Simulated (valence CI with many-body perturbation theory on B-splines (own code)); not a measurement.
# E1 transitions of Fl LXXXI

Method: configuration interaction combined with many-body perturbation theory (CI+MBPT): six valence electrons over a frozen Dirac-Fock core [Ar] 3d10, a basis of 9 s, 9 p, 8 d, 6 f, 3 g, 1 h functions for each j, with the one-electron correlation potential Σ1 (screened to all orders), the two-electron term Σ2, the three-electron term Σ3, Breit, model QED; selected single and double excitations, second order for the rest, scaled by the run's own slope (own B-spline code, finite nucleus).

The last digits are not significant, and no measured levels were compared; by estimate large intervals hold to a few tenths of a per cent, small ones and those within an open d or f shell to about a per cent. Among the levels kept, up to 720 cm⁻¹ of a level comes from second order outside the variational space, and about a tenth of that is noise between levels of different J, which matters for small intervals. The start configuration was taken from a lighter ion of the sequence.

Lines 101 to 150 of 168 in falling wavelength, among levels below 93.260 Ry, chosen from the strongest by gf and those to the six lowest levels. Wavelengths and rates use the calculated energies. Electric multipoles are in the length gauge with retardation, E1 and E2 with the static RPA response of the core. Weak lines are less certain than strong ones. Lines between different terms over intervals too small for the method are left out, as are lines whose strength nearly cancels. The highest levels of a list are the least certain.

Levels are named by their leading jj configuration (3d3/2^4 stands for four electrons in 3d with j = 3/2), which in mixed levels can hold well under half, so a name can repeat and another be missing.

```tsv
λ vac (nm)	Upper	Lower	A (s⁻¹)	S (a.u.)
3.058	(4s^2 4p1/2^2 4d3/2 4f7/2) J=5	(4s^2 4p1/2^2 4d3/2 4d5/2) J=4	6.12e+11	9.51e-02
3.027	(4s^2 4p1/2^2 4p3/2 4f7/2) J=5	(4s^2 4p1/2^2 4p3/2 4d5/2) J=4	9.57e+11	1.44e-01
3.023	(4s^2 4p1/2^2 4p3/2 4f7/2) J=3	(4s^2 4p1/2^2 4p3/2 4d5/2) J=4	4.36e+09	4.16e-04
3.013	(4s^2 4p1/2^2 4d3/2 4f7/2) J=2	(4s^2 4p1/2^2 4d3/2 4d5/2) J=3	1.13e+10	7.60e-04
3.008	(4s^2 4p1/2^2 4p3/2 4f7/2) J=4	(4s^2 4p1/2^2 4p3/2 4d5/2) J=4	1.92e+11	2.32e-02
2.987	(4s^2 4p1/2^2 4p3/2 4f7/2) J=2	(4s^2 4p1/2^2 4p3/2 4d5/2) J=2	2.90e+11	1.91e-02
2.501	(4s^2 4p1/2^2 4d5/2^2) J=2	(4s^2 4p1/2^2 4p3/2 4d5/2) J=1	1.50e+12	5.80e-02
2.493	(4s^2 4p1/2^2 4d3/2 4d5/2) J=3	(4s^2 4p1/2^2 4p3/2 4d3/2) J=3	6.11e+11	3.27e-02
2.487	(4s^2 4p1/2^2 4d5/2^2) J=4	(4s^2 4p1/2^2 4p3/2 4d5/2) J=3	4.09e+12	2.80e-01
2.481	(4s^2 4p1/2^2 4d3/2 4d5/2) J=4	(4s^2 4p1/2^2 4p3/2 4d3/2) J=3	4.51e+11	3.06e-02
2.466	(4s^2 4p1/2^2 4p3/2 4d5/2) J=2	(4s^2 4p1/2^2 4p3/2^2) J=2	1.60e+12	5.90e-02
2.464	(4s^2 4p1/2^2 4d5/2^2) J=2	(4s^2 4p1/2^2 4p3/2 4d5/2) J=3	5.92e+11	2.18e-02
2.455	(4s^2 4p1/2^2 4d3/2 4d5/2) J=3	(4s^2 4p1/2^2 4p3/2 4d3/2) J=2	8.26e+11	4.22e-02
2.454	(4s^2 4p1/2^2 4d3/2 4d5/2) J=2	(4s^2 4p1/2^2 4p3/2 4d3/2) J=3	3.57e+10	1.30e-03
2.453	(4s^2 4p1/2^2 4d3/2 4d5/2) J=2	(4s^2 4p1/2^2 4p3/2 4d3/2) J=1	7.40e+11	2.70e-02
2.425	(4s^2 4p1/2^2 4d3/2 4d5/2) J=1	(4s^2 4p1/2^2 4p3/2 4d3/2) J=1	1.15e+12	2.42e-02
2.423	(4s^2 4p1/2^2 4d5/2^2) J=0	(4s^2 4p1/2^2 4p3/2 4d5/2) J=1	5.05e+12	3.55e-02
2.423	(4s^2 4p1/2^2 4p3/2 4d5/2) J=1	(4s^2 4p1/2^2 4p3/2^2) J=0	2.45e+12	5.17e-02
2.417	(4s^2 4p1/2^2 4d3/2 4d5/2) J=2	(4s^2 4p1/2^2 4p3/2 4d3/2) J=2	1.24e+12	4.31e-02
2.417	(4s^2 4p1/2^2 4d3/2 4d5/2) J=1	(4s^2 4p1/2^2 4p3/2 4d3/2) J=0	1.21e+12	2.53e-02
2.392	(4s^2 4p1/2 4p3/2^3) J=1	(4s^2 4p1/2^2 4p3/2 4d5/2) J=1	1.88e+08	3.81e-06
2.390	(4s^2 4p1/2^2 4d3/2 4d5/2) J=1	(4s^2 4p1/2^2 4p3/2 4d3/2) J=2	1.40e+11	2.82e-03
2.382	(4s^2 4p1/2^2 4p3/2 4d5/2) J=3	(4s^2 4p1/2^2 4p3/2^2) J=2	4.30e+12	2.01e-01
2.380	(4s^2 4p1/2^2 4d5/2^2) J=2	(4s^2 4p1/2^2 4p3/2 4d5/2) J=2	2.97e+12	9.87e-02
2.364	(4s^2 4p1/2^2 4p3/2 4f5/2) J=3	(4s^2 4p1/2^2 4p3/2 4d3/2) J=3	1.00e+11	4.56e-03
2.361	(4s^2 4p1/2^2 4d3/2 4f5/2) J=2	(4s^2 4p1/2^2 4d3/2^2) J=2	1.21e+12	3.92e-02
2.359	(4s^2 4p1/2 4p3/2^3) J=2	(4s^2 4p1/2^2 4p3/2 4d5/2) J=1	1.07e+09	3.45e-05
2.358	(4s^2 4p1/2^2 4d5/2^2) J=4	(4s^2 4p1/2^2 4p3/2 4d5/2) J=4	1.16e+12	6.73e-02
2.348	(4s^2 4p1/2^2 4p3/2 4d5/2) J=1	(4s^2 4p1/2^2 4p3/2^2) J=2	2.67e+11	5.12e-03
2.340	(4s^2 4p1/2^2 4p3/2 4f5/2) J=2	(4s^2 4p1/2^2 4p3/2 4d3/2) J=3	8.05e+10	2.55e-03
2.340	(4s^2 4p1/2^2 4p3/2 4f5/2) J=2	(4s^2 4p1/2^2 4p3/2 4d3/2) J=1	1.98e+12	6.26e-02
2.331	(4s^2 4p1/2^2 4d3/2 4f5/2) J=1	(4s^2 4p1/2^2 4d3/2^2) J=0	1.87e+12	3.51e-02
2.329	(4s^2 4p1/2^2 4p3/2 4f5/2) J=3	(4s^2 4p1/2^2 4p3/2 4d3/2) J=2	2.76e+12	1.21e-01
2.326	(4s^2 4p1/2^2 4p3/2 4f5/2) J=1	(4s^2 4p1/2^2 4p3/2 4d3/2) J=1	8.20e+11	1.53e-02
2.325	(4s^2 4p1/2 4p3/2^3) J=2	(4s^2 4p1/2^2 4p3/2 4d5/2) J=3	1.19e+08	3.70e-06
2.318	(4s^2 4p1/2^2 4p3/2 4f5/2) J=1	(4s^2 4p1/2^2 4p3/2 4d3/2) J=0	9.76e+11	1.80e-02
2.306	(4s^2 4p1/2^2 4p3/2 4f5/2) J=2	(4s^2 4p1/2^2 4p3/2 4d3/2) J=2	2.38e+11	7.21e-03
2.302	(4s^2 4p1/2^2 4d3/2 4f5/2) J=3	(4s^2 4p1/2^2 4d3/2^2) J=2	3.18e+12	1.34e-01
2.294	(4s^2 4p1/2^2 4p3/2 4f5/2) J=1	(4s^2 4p1/2^2 4p3/2 4d3/2) J=2	1.03e+11	1.84e-03
2.288	(4s^2 4p1/2^2 4p3/2 4f5/2) J=4	(4s^2 4p1/2^2 4p3/2 4d3/2) J=3	4.34e+12	2.31e-01
2.281	(4s^2 4p1/2 4p3/2^3) J=1	(4s^2 4p1/2^2 4p3/2 4d5/2) J=2	1.96e+08	3.44e-06
2.256	(4s^2 4p1/2^2 4d3/2 4f5/2) J=1	(4s^2 4p1/2^2 4d3/2^2) J=2	2.32e+11	3.94e-03
2.251	(4s^2 4p1/2 4p3/2^3) J=2	(4s^2 4p1/2^2 4p3/2 4d5/2) J=2	2.46e+09	6.91e-05
2.107	(4s^2 4p1/2^2 4p3/2 4f7/2) J=3	(4s^2 4p1/2^2 4p3/2 4d3/2) J=3	2.61e+09	8.44e-05
2.100	(4s^2 4p1/2^2 4p3/2 4f7/2) J=4	(4s^2 4p1/2^2 4p3/2 4d3/2) J=3	1.94e+11	7.96e-03
2.079	(4s^2 4p1/2^2 4d3/2 4f7/2) J=3	(4s^2 4p1/2^2 4d3/2^2) J=2	8.20e+09	2.55e-04
2.079	(4s^2 4p1/2^2 4p3/2 4f7/2) J=3	(4s^2 4p1/2^2 4p3/2 4d3/2) J=2	1.02e+10	3.16e-04
2.056	(4s^2 4p1/2^2 4p3/2 4f7/2) J=2	(4s^2 4p1/2^2 4p3/2 4d3/2) J=3	3.46e+09	7.42e-05
2.056	(4s^2 4p1/2^2 4p3/2 4f7/2) J=2	(4s^2 4p1/2^2 4p3/2 4d3/2) J=1	8.50e+09	1.82e-04
2.055	(4s^2 4p1/2^2 4d3/2 4f7/2) J=2	(4s^2 4p1/2^2 4d3/2^2) J=2	3.27e+08	7.00e-06
```

Run time: the run behind this took 11 min on one thread of Intel Xeon at 2.3 GHz. The host was shared with other jobs.
